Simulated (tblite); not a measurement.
H4F4Ga2N2, singlet, at a GFN2-xTB geometry (such geometries of metal compounds can be far from the true shape); GFN1-xTB (tblite).

The tblite input:
```
$ tblite run mol.xyz --method gfn1 --charge 0 --spin 0 --json tblite.json --no-restart

# file mol.xyz
12

Ga     1.37827249    -0.04472846    -0.00935984
Ga    -1.37827249     0.04472846     0.00935984
N      0.04647022     1.43608524    -0.01979236
H      0.06017003     2.03189541    -0.84967820
H      0.07205032     2.05415564     0.79336359
F      2.25330853    -0.05244563     1.48518667
F      2.23161052    -0.09310143    -1.51564374
N     -0.04647022    -1.43608524     0.01979236
H     -0.07205032    -2.05415564    -0.79336359
H     -0.06017003    -2.03189541     0.84967820
F     -2.23161052     0.09310143     1.51564374
F     -2.25330853     0.05244563    -1.48518667
```

The log (banner, timings and long lists left out):

```
xTB calculator
 | screened Coulomb repulsion
 | Coulomb electrostatics
 |  * isotropic Klopman-Ohno-Mataga-Nishimoto electrostatics
 |  * onsite third-order electrostatics
 | DFT-D3(BJ) dispersion correction

halogen bonding energy    0.0000000000000E+00 Eh
repulsion energy          9.7682401602993E-02 Eh
dispersion energy        -4.3498647046573E-03 Eh
number of electrons       4.8000000000000E+01 e
integral cutoff           4.0000000000000E+01 bohr

------------------------------------------------------------
  cycle        total energy    energy error   density error
------------------------------------------------------------
      1     -31.53225233641  -3.1625585E+01   6.5999194E-01
      2     -31.99819913038  -4.6594679E-01   2.7428931E-01
      3     -32.00533866154  -7.1395312E-03   1.0356955E-01
      4     -32.00160759818   3.7310634E-03   5.2226874E-02
      5     -32.01296547006  -1.1357872E-02   1.0000205E-02
      6     -32.01239416148   5.7130859E-04   1.3423470E-02
      7     -32.01318743767  -7.9327620E-04   1.0229739E-03
      8     -32.01319114820  -3.7105334E-06   4.2434265E-04
      9     -32.01319192505  -7.7684952E-07   1.0612444E-05
------------------------------------------------------------

electronic energy        -3.2106524461952E+01 Eh
total energy             -3.2013191925054E+01 Eh

Post processing:
 | Mayer-Wiberg bond orders

[Info] JSON dump of results written to 'tblite.json'
```
